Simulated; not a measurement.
Task: Species: the protactinium ion Pa4+. Configuration: [Rn] 5f1 (the NIST ground configuration). Calculated with a radial shooting solver on a logarithmic mesh with Libxc functionals: scalar-relativistic Kohn-Sham, LDA (Slater exchange, VWN5 correlation), spin-polarised, spherical densities, point nucleus; open shells are filled with parallel spins first (spin-orbit coupling, left out, can overturn this in heavy ions). Some entries of the table are withheld. Estimate them.

orbital  occ.  eigenvalue (eV)  r(max) (bohr)
1s down     1        -113008.5       0.008280
1s up       1        -113008.5       0.008280
2s up       1        -21073.61        0.04911
2s down     1        -21073.61        0.04911
2p up       3        -17575.03        0.04185
2p down     3        -17575.03        0.04185
3s up       1        -5328.618         0.1389
3s down     1        -5328.530         0.1389
3p up       3        -4355.313         0.1415
3p down     3        -4355.223         0.1415
3d up       5        -3498.087         0.1155
3d down     5        -3498.015         0.1155
4s up       1        -1375.398         0.3096
4s down     1        -1375.331         0.3096
4p up       3        -1057.410         0.3306
4p down     3        -1057.348         0.3306
4d up       5        -733.2796         0.3338
4d down     5        -733.2128         0.3338
4f up       7        -387.7287         0.2904
4f down     7        -387.6340         0.2904
5s up       1        -333.1495         0.6455
5s down     1        -332.8313         0.6453
5p up       3        -235.1881         0.7174
5p down     3        -234.7738         0.7171
5d up       5        -131.1845         0.8145
5d down     5        -130.6647         0.8139
6s up       1         -81.9992          1.368
6s down     1         -81.4386          1.368
6p up       3         -57.1181          1.613
6p down     3         -56.6664          1.616
5f up       1         -38.5097          1.085
5f down     0         -37.9552          1.084
6d up       0         -32.4694          2.128
6d down     0         -32.2009          2.135
7s up       0              (1)          2.914
7s down     0              (2)          2.923
7p up       0         -22.8759          3.497
7p down     0         -22.7632          3.510
6f up       0         -15.0813          3.717
6f down     0         -14.9984          3.742

Result: 
(1) 7s up eigenvalue (eV): -30.0134
(2) 7s down eigenvalue (eV): -29.8543

Run time: the calculation behind this took 0.41 s of wall time on one thread (processor not recorded).
